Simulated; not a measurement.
## Molecular dynamics of CH5AlClNO

input.yaml

```yaml
crystal:
  periodic: [false, false, false]
  atoms:
    - { symbol: Al, position_ang: [-0.8241, -0.7299, -0.656] }
    - { symbol: Cl, position_ang: [0.8424, -0.5079, -2.6418] }
    - { symbol: "N", position_ang: [0.2902, 0.4095, 0.0582] }
    - { symbol: C, position_ang: [0.8233, 1.0083, 1.2541] }
    - { symbol: H, position_ang: [1.0079, 0.2284, -1.0523] }
    - { symbol: O, position_ang: [-2.1433, -1.6867, -0.765] }
    - { symbol: H, position_ang: [1.1846, 2.014, 1.0194] }
    - { symbol: H, position_ang: [0.0463, 1.1016, 2.0151] }
    - { symbol: H, position_ang: [1.651, 0.4321, 1.6798] }
    - { symbol: H, position_ang: [-2.8782, -2.2693, -0.9116] }
magnetization:
  spin_polarized: true
basis:
  gaussian: { orbitals: "6-31G" }
hamiltonian:
  xc: b3lyp
md:
  timestep: 0.5
  n_steps: 150
  ensemble: nve
  temperature: 1000.0
  initial_velocities: maxwell_boltzmann
  seed: 517458
```

Launched with:

```bash
$ dft run input.yaml --threads 1 --pin off --max-ram 2048MiB --backend cpu --events-out ev --progress --plain --runs-dir out
```

It starts from a rough guess of a transition structure, not a stationary point.

Output, in part (warnings, one step line in 2):

```
md step     0: t =     0.00 fs  T =  1000.0 K  F+E_penalty+E_count = -23774.31054411 eV  E_kin = 1.034080 eV  conserved = -23773.27646412 eV  (29 SCF iters)
md step     2: t =     1.00 fs  T =   975.6 K  F+E_penalty+E_count = -23774.28503901 eV  E_kin = 1.008853 eV  conserved = -23773.27618624 eV  (33 SCF iters)
md step     4: t =     2.00 fs  T =  1045.7 K  F+E_penalty+E_count = -23774.35690070 eV  E_kin = 1.081294 eV  conserved = -23773.27560665 eV  (34 SCF iters)
md step     6: t =     3.00 fs  T =  1240.4 K  F+E_penalty+E_count = -23774.55879691 eV  E_kin = 1.282658 eV  conserved = -23773.27613893 eV  (32 SCF iters)
md step     8: t =     4.00 fs  T =  1519.8 K  F+E_penalty+E_count = -23774.85295747 eV  E_kin = 1.571638 eV  conserved = -23773.28131961 eV  (31 SCF iters)
md step    10: t =     5.00 fs  T =  1600.9 K  F+E_penalty+E_count = -23774.94777839 eV  E_kin = 1.655495 eV  conserved = -23773.29228363 eV  (31 SCF iters)
md step    12: t =     6.00 fs  T =  1141.6 K  F+E_penalty+E_count = -23774.45748172 eV  E_kin = 1.180516 eV  conserved = -23773.27696552 eV  (31 SCF iters)
md step    14: t =     7.00 fs  T =   992.0 K  F+E_penalty+E_count = -23774.29609752 eV  E_kin = 1.025779 eV  conserved = -23773.27031825 eV  (32 SCF iters)
md step    16: t =     8.00 fs  T =  1393.2 K  F+E_penalty+E_count = -23774.73192490 eV  E_kin = 1.440676 eV  conserved = -23773.29124885 eV  (31 SCF iters)
md step    18: t =     9.00 fs  T =  1377.6 K  F+E_penalty+E_count = -23774.70677647 eV  E_kin = 1.424516 eV  conserved = -23773.28226084 eV  (28 SCF iters)
md step    20: t =    10.00 fs  T =  1149.9 K  F+E_penalty+E_count = -23774.46519016 eV  E_kin = 1.189067 eV  conserved = -23773.27612276 eV  (32 SCF iters)
md step    22: t =    11.00 fs  T =  1046.0 K  F+E_penalty+E_count = -23774.35658059 eV  E_kin = 1.081689 eV  conserved = -23773.27489202 eV  (33 SCF iters)
md step    24: t =    12.00 fs  T =  1158.0 K  F+E_penalty+E_count = -23774.47250855 eV  E_kin = 1.197464 eV  conserved = -23773.27504469 eV  (33 SCF iters)
md step    26: t =    13.00 fs  T =  1477.4 K  F+E_penalty+E_count = -23774.80415596 eV  E_kin = 1.527705 eV  conserved = -23773.27645063 eV  (33 SCF iters)
md step    28: t =    14.00 fs  T =  1904.7 K  F+E_penalty+E_count = -23775.25161182 eV  E_kin = 1.969595 eV  conserved = -23773.28201711 eV  (32 SCF iters)
md step    30: t =    15.00 fs  T =  2124.7 K  F+E_penalty+E_count = -23775.48807245 eV  E_kin = 2.197062 eV  conserved = -23773.29101035 eV  (32 SCF iters)
md step    32: t =    16.00 fs  T =  1826.3 K  F+E_penalty+E_count = -23775.16735077 eV  E_kin = 1.888509 eV  conserved = -23773.27884208 eV  (31 SCF iters)
md step    34: t =    17.00 fs  T =  1655.7 K  F+E_penalty+E_count = -23774.98465133 eV  E_kin = 1.712128 eV  conserved = -23773.27252345 eV  (32 SCF iters)
md step    36: t =    18.00 fs  T =  1869.6 K  F+E_penalty+E_count = -23775.22072180 eV  E_kin = 1.933293 eV  conserved = -23773.28742918 eV  (30 SCF iters)
md step    38: t =    19.00 fs  T =  1798.5 K  F+E_penalty+E_count = -23775.14103502 eV  E_kin = 1.859801 eV  conserved = -23773.28123382 eV  (33 SCF iters)
md step    40: t =    20.00 fs  T =  1568.2 K  F+E_penalty+E_count = -23774.89803110 eV  E_kin = 1.621681 eV  conserved = -23773.27635025 eV  (32 SCF iters)
md step    42: t =    21.00 fs  T =  1433.9 K  F+E_penalty+E_count = -23774.75815435 eV  E_kin = 1.482742 eV  conserved = -23773.27541245 eV  (33 SCF iters)
md step    44: t =    22.00 fs  T =  1463.9 K  F+E_penalty+E_count = -23774.78943528 eV  E_kin = 1.513824 eV  conserved = -23773.27561171 eV  (33 SCF iters)
md step    46: t =    23.00 fs  T =  1650.6 K  F+E_penalty+E_count = -23774.98303611 eV  E_kin = 1.706833 eV  conserved = -23773.27620303 eV  (32 SCF iters)
md step    48: t =    24.00 fs  T =  1952.5 K  F+E_penalty+E_count = -23775.29739654 eV  E_kin = 2.019016 eV  conserved = -23773.27838075 eV  (33 SCF iters)
md step    50: t =    25.00 fs  T =  2237.2 K  F+E_penalty+E_count = -23775.59677296 eV  E_kin = 2.313408 eV  conserved = -23773.28336484 eV  (32 SCF iters)
md step    52: t =    26.00 fs  T =  2264.6 K  F+E_penalty+E_count = -23775.62585766 eV  E_kin = 2.341793 eV  conserved = -23773.28406488 eV  (32 SCF iters)
md step    54: t =    27.00 fs  T =  2061.9 K  F+E_penalty+E_count = -23775.40657829 eV  E_kin = 2.132194 eV  conserved = -23773.27438459 eV  (32 SCF iters)
md step    56: t =    28.00 fs  T =  2001.6 K  F+E_penalty+E_count = -23775.34946557 eV  E_kin = 2.069809 eV  conserved = -23773.27965698 eV  (33 SCF iters)
md step    58: t =    29.00 fs  T =  1913.5 K  F+E_penalty+E_count = -23775.26093657 eV  E_kin = 1.978722 eV  conserved = -23773.28221455 eV  (33 SCF iters)
md step    60: t =    30.00 fs  T =  1647.8 K  F+E_penalty+E_count = -23774.98164657 eV  E_kin = 1.703915 eV  conserved = -23773.27773129 eV  (33 SCF iters)
md step    62: t =    31.00 fs  T =  1404.8 K  F+E_penalty+E_count = -23774.72778066 eV  E_kin = 1.452656 eV  conserved = -23773.27512458 eV  (34 SCF iters)
md step    64: t =    32.00 fs  T =  1340.1 K  F+E_penalty+E_count = -23774.66050218 eV  E_kin = 1.385735 eV  conserved = -23773.27476681 eV  (34 SCF iters)
md step    66: t =    33.00 fs  T =  1480.1 K  F+E_penalty+E_count = -23774.80659837 eV  E_kin = 1.530582 eV  conserved = -23773.27601678 eV  (34 SCF iters)
md step    68: t =    34.00 fs  T =  1745.5 K  F+E_penalty+E_count = -23775.08444565 eV  E_kin = 1.805026 eV  conserved = -23773.27941939 eV  (34 SCF iters)
md step    70: t =    35.00 fs  T =  1939.1 K  F+E_penalty+E_count = -23775.28932058 eV  E_kin = 2.005169 eV  conserved = -23773.28415170 eV  (34 SCF iters)
md step    72: t =    36.00 fs  T =  1869.2 K  F+E_penalty+E_count = -23775.21243817 eV  E_kin = 1.932899 eV  conserved = -23773.27953899 eV  (33 SCF iters)
md step    74: t =    37.00 fs  T =  1805.0 K  F+E_penalty+E_count = -23775.13991477 eV  E_kin = 1.866559 eV  conserved = -23773.27335614 eV  (30 SCF iters)
md step    76: t =    38.00 fs  T =  1970.8 K  F+E_penalty+E_count = -23775.32178750 eV  E_kin = 2.037938 eV  conserved = -23773.28384939 eV  (33 SCF iters)
md step    78: t =    39.00 fs  T =  1940.0 K  F+E_penalty+E_count = -23775.28882462 eV  E_kin = 2.006144 eV  conserved = -23773.28268075 eV  (34 SCF iters)
md step    80: t =    40.00 fs  T =  1683.9 K  F+E_penalty+E_count = -23775.01887653 eV  E_kin = 1.741239 eV  conserved = -23773.27763748 eV  (32 SCF iters)
md step    82: t =    41.00 fs  T =  1452.3 K  F+E_penalty+E_count = -23774.77710926 eV  E_kin = 1.501825 eV  conserved = -23773.27528432 eV  (33 SCF iters)
md step    84: t =    42.00 fs  T =  1392.7 K  F+E_penalty+E_count = -23774.71480310 eV  E_kin = 1.440115 eV  conserved = -23773.27468801 eV  (33 SCF iters)
md step    86: t =    43.00 fs  T =  1542.5 K  F+E_penalty+E_count = -23774.87083452 eV  E_kin = 1.595107 eV  conserved = -23773.27572754 eV  (34 SCF iters)
md step    88: t =    44.00 fs  T =  1832.2 K  F+E_penalty+E_count = -23775.17439515 eV  E_kin = 1.894654 eV  conserved = -23773.27974112 eV  (34 SCF iters)
md step    90: t =    45.00 fs  T =  2032.6 K  F+E_penalty+E_count = -23775.38788580 eV  E_kin = 2.101821 eV  conserved = -23773.28606442 eV  (34 SCF iters)
md step    92: t =    46.00 fs  T =  1909.3 K  F+E_penalty+E_count = -23775.25354238 eV  E_kin = 1.974349 eV  conserved = -23773.27919335 eV  (32 SCF iters)
md step    94: t =    47.00 fs  T =  1908.6 K  F+E_penalty+E_count = -23775.24377027 eV  E_kin = 1.973595 eV  conserved = -23773.27017538 eV  (33 SCF iters)
md step    96: t =    48.00 fs  T =  2352.9 K  F+E_penalty+E_count = -23775.72037988 eV  E_kin = 2.433066 eV  conserved = -23773.28731368 eV  (31 SCF iters)
md step    98: t =    49.00 fs  T =  2521.2 K  F+E_penalty+E_count = -23775.89219928 eV  E_kin = 2.607140 eV  conserved = -23773.28505933 eV  (31 SCF iters)
md step   100: t =    50.00 fs  T =  2356.4 K  F+E_penalty+E_count = -23775.71534049 eV  E_kin = 2.436752 eV  conserved = -23773.27858804 eV  (31 SCF iters)
md step   102: t =    51.00 fs  T =  2174.7 K  F+E_penalty+E_count = -23775.52483631 eV  E_kin = 2.248810 eV  conserved = -23773.27602668 eV  (32 SCF iters)
md step   104: t =    52.00 fs  T =  2136.2 K  F+E_penalty+E_count = -23775.48456495 eV  E_kin = 2.208977 eV  conserved = -23773.27558771 eV  (33 SCF iters)
md step   106: t =    53.00 fs  T =  2275.7 K  F+E_penalty+E_count = -23775.62936816 eV  E_kin = 2.353270 eV  conserved = -23773.27609795 eV  (33 SCF iters)
md step   108: t =    54.00 fs  T =  2560.1 K  F+E_penalty+E_count = -23775.92604501 eV  E_kin = 2.647325 eV  conserved = -23773.27871978 eV  (31 SCF iters)
md step   110: t =    55.00 fs  T =  2821.6 K  F+E_penalty+E_count = -23776.20463555 eV  E_kin = 2.917793 eV  conserved = -23773.28684285 eV  (31 SCF iters)
md step   112: t =    56.00 fs  T =  2678.6 K  F+E_penalty+E_count = -23776.05953290 eV  E_kin = 2.769877 eV  conserved = -23773.28965628 eV  (29 SCF iters)
md step   114: t =    57.00 fs  T =  2288.1 K  F+E_penalty+E_count = -23775.63161744 eV  E_kin = 2.366057 eV  conserved = -23773.26556065 eV  (32 SCF iters)
md step   116: t =    58.00 fs  T =  2611.5 K  F+E_penalty+E_count = -23775.98629872 eV  E_kin = 2.700490 eV  conserved = -23773.28580823 eV  (31 SCF iters)
md step   118: t =    59.00 fs  T =  2892.4 K  F+E_penalty+E_count = -23776.28121456 eV  E_kin = 2.990933 eV  conserved = -23773.29028170 eV  (30 SCF iters)
md step   120: t =    60.00 fs  T =  2651.7 K  F+E_penalty+E_count = -23776.02241324 eV  E_kin = 2.742068 eV  conserved = -23773.28034517 eV  (31 SCF iters)
md step   122: t =    61.00 fs  T =  2307.3 K  F+E_penalty+E_count = -23775.66184681 eV  E_kin = 2.385977 eV  conserved = -23773.27586974 eV  (30 SCF iters)
md step   124: t =    62.00 fs  T =  2127.2 K  F+E_penalty+E_count = -23775.47486154 eV  E_kin = 2.199650 eV  conserved = -23773.27521174 eV  (32 SCF iters)
md step   126: t =    63.00 fs  T =  2161.7 K  F+E_penalty+E_count = -23775.51165852 eV  E_kin = 2.235388 eV  conserved = -23773.27627038 eV  (32 SCF iters)
md step   128: t =    64.00 fs  T =  2350.6 K  F+E_penalty+E_count = -23775.70969933 eV  E_kin = 2.430712 eV  conserved = -23773.27898702 eV  (31 SCF iters)
md step   130: t =    65.00 fs  T =  2518.4 K  F+E_penalty+E_count = -23775.89126086 eV  E_kin = 2.604247 eV  conserved = -23773.28701344 eV  (31 SCF iters)
md step   132: t =    66.00 fs  T =  2280.9 K  F+E_penalty+E_count = -23775.64915781 eV  E_kin = 2.358589 eV  conserved = -23773.29056867 eV  (30 SCF iters)
md step   134: t =    67.00 fs  T =  1794.6 K  F+E_penalty+E_count = -23775.11974157 eV  E_kin = 1.855794 eV  conserved = -23773.26394760 eV  (31 SCF iters)
md step   136: t =    68.00 fs  T =  2114.1 K  F+E_penalty+E_count = -23775.47217876 eV  E_kin = 2.186192 eV  conserved = -23773.28598674 eV  (31 SCF iters)
md step   137: t =    68.50 fs  T =  2344.8 K  F+E_penalty+E_count = -23775.71770981 eV  E_kin = 2.424762 eV  conserved = -23773.29294748 eV  (31 SCF iters)
Error: SIGTERM received: run cancelled behind 1099 evaluations of the mean field
```

The run was cut off at its time limit. The conserved energy stayed within 1.7 meV per atom of its start (net change -1.6 meV per atom), so the integration is sound. The kinetic energy rose, since the run started high on the potential surface and went downhill. The run was cut off by its time limit. A run of 0.069 ps of so small a system gives no equilibrium averages. Limits of this set-up: no polarisation functions.

The planned step would form Cl2–H5 and break Al1–Cl2, N3–H5. These pairs go: Cl2–H5 1.76 → 3.38 Å, Al1–Cl2 2.60 → 2.30 Å, N3–H5 1.33 → 0.96 Å. In the last frame they stand as before the step (other bonds may differ from the relaxed reactants and products). It ends as one piece, CH5AlClNO. Pairs count as bonded within 1.25 times the sum of covalent radii (0.12 Å more for H–H).

Last frame:

```xyz
10
Properties=species:S:1:pos:R:3
Al -0.230 -0.525 -0.785
Cl 0.492 -0.779 -2.951
N 0.613 0.379 0.344
C -0.104 0.724 1.589
H 1.315 0.855 -0.106
O -1.801 -1.192 -0.531
H 0.155 1.788 1.882
H -1.226 0.722 1.633
H 0.542 0.180 2.331
H -2.254 -2.019 -0.345
```

Run time: 15 min on 1 thread of Intel(R) Xeon(R) Platinum 8175M CPU @ 2.50GHz (Skylake/Cascade Lake), on a shared host, peak memory 0.22 GiB.
